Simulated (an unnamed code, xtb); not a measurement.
System: Ag2, net charge 0, singlet state. SMILES: [Ag][Ag]

Atoms: Ag1, Ag2. Bonds: Ag1-Ag2.

Optimised bond lengths (Å) and angles (degrees) at several levels: GFN-FF with xtb; HF/def2-TZVP with the unnamed code; r2SCAN/def2-TZVP with the unnamed code; B3LYP-D3(BJ)/def2-TZVP with the unnamed code; wB97X-V/def2-TZVP with the unnamed code.

| coordinate | GFN-FF | HF/def2-TZVP | r2SCAN/def2-TZVP | B3LYP-D3(BJ)/def2-TZVP | wB97X-V/def2-TZVP |
|---|---|---|---|---|---|
| Ag1-Ag2 | 2.597 | 2.705 | 2.533 | 2.597 | 2.567 |
